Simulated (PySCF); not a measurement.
**Two-photon absorption: `C1(S(C)(=O)=O)=CC=CS1`, C5H6O2S2**

Geometry (Å), atoms numbered from 1 in this order:
```xyz
15

C    -1.850    0.660    0.484
S    -1.049   -0.542   -0.562
O    -1.509   -0.310   -1.926
O    -1.177   -1.843    0.085
C     0.656   -0.096   -0.494
C     1.597   -0.640    0.346
C     2.873   -0.051    0.154
C     2.859    0.917   -0.820
S     1.310    1.116   -1.525
H    -1.676    1.663    0.074
H    -2.919    0.408    0.447
H    -1.462    0.564    1.505
H     1.359   -1.438    1.051
H     3.770   -0.334    0.706
H     3.695    1.517   -1.177
```

Computed with PySCF, TDDFT CAM-B3LYP/aug-cc-pVDZ excited states, vertical, gas phase. Geometry: PBE0-D3(BJ)/def2-SVP.

(1) How strongly do the lowest singlets absorb one photon, and two photons of half the energy?

## Answers

(1) δ for parallel linear polarisation; σ at the peak of a Lorentzian of half width 0.1 eV, single beam; Ω is circular over linear.
```
state  E (eV)      f  photon λ (nm)  δ (au)  σ (GM)     Ω                                    main
   S1    5.44  0.149            456    28.2    0.30  0.92        HOMO→LUMO 0.84, HOMO−1→LUMO 0.10
   S2    5.69  0.118            435    26.5    0.32  0.92        HOMO−1→LUMO 0.80, HOMO→LUMO 0.11
   S3    6.31  0.005            393    5.85    0.09  1.12                        HOMO−2→LUMO 0.92
   S4    6.52  0.006            380      34    0.53  1.50      HOMO→LUMO+1 0.48, HOMO→LUMO+2 0.14
   S5    6.58  0.003            377      18    0.29  1.48  HOMO−1→LUMO+7 0.21, HOMO−1→LUMO+4 0.14
   S6    6.74  0.002            368    31.6    0.53  1.45      HOMO→LUMO+1 0.35, HOMO→LUMO+7 0.21
```

Timing: the PySCF run behind this (15 atoms in its input) took 84 s of wall time on one thread of Arm Neoverse V2. The host was shared with other jobs, which can slow a run.
